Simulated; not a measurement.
All-electron atom: Ra in [Rn] 7s2.

All-electron calculation, scalar-relativistic Kohn-Sham, PBE, spin-polarised, spherical densities, finite nucleus; Fermi nuclear charge, rms radius 5.7211 fm; hard spherical wall at 1.5 bohr. Program: a radial shooting solver on a logarithmic mesh with Libxc functionals.

Energy parts (eV):
| part | energy |
|---|---|
| total | -675901.87 |
| kinetic | 795079.06 |
| electron-nucleus | -1731198.00 |
| Hartree | 272474.81 |
| exchange-correlation | -12257.74 |

Orbitals (lengths in bohr, moments of r in powers of bohr; r(max) is where P^2 peaks):
| orbital | occ. | eigenvalue (eV) | r(max) | <1/r> | <r> |
|---|---|---|---|---|---|
| 1s | 2 | -103862.4 | 0.008786 | 113.5 | 0.01457 |
| 2s | 2 | -18895.45 | 0.05167 | 26.71 | 0.06123 |
| 2p | 6 | -15890.98 | 0.04365 | 22.82 | 0.05642 |
| 3s | 2 | -4522.073 | 0.1460 | 9.870 | 0.1580 |
| 3p | 6 | -3678.087 | 0.1477 | 8.761 | 0.1613 |
| 3d | 10 | -2891.433 | 0.1206 | 8.167 | 0.1466 |
| 4s | 2 | -956.0277 | 0.3269 | 4.265 | 0.3460 |
| 4p | 6 | -681.8709 | 0.3478 | 3.779 | 0.3721 |
| 4d | 10 | -387.8074 | 0.3527 | 3.392 | 0.3905 |
| 4f | 14 | -69.7607 | 0.3128 | 2.997 | 0.4036 |
| 5s | 2 | -75.6154 | 0.7125 | 1.809 | 0.7497 |
| 5p | 6 | 2.9406 | 0.7971 | 1.614 | 0.8153 |
| 5d | 10 | 98.2073 | 0.8962 | 1.469 | 0.8741 |
| 6s | 2 | 231.2538 | 1.145 | 1.597 | 0.9357 |
| 6p | 6 | 304.8826 | 1.176 | 1.638 | 0.9171 |
| 6d | 0 | 399.6305 | 1.203 | 1.687 | 0.8869 |
| 7s | 2 | 690.1736 | 1.283 | 1.856 | 0.8878 |
| 7p | 0 | 778.3514 | 1.293 | 1.862 | 0.8757 |

The highest occupied level is 7s at 690.17 eV. The configuration is held as typed, so some empty levels lie below it. Summed over all electrons, <r^2> = 29.79 bohr^2, which gives a Langevin (diamagnetic) susceptibility term of -23.6 x 10^-6 cm^3/mol. The electron density at the nucleus is 4.863e+06 e/bohr^3 (large components only). The pressure on the wall is 345000 GPa. The density falls to 0.001 e/bohr^3 at r = 1.49 bohr.

The calculation behind this took 0.16 s (wall time) on one thread (processor not recorded).
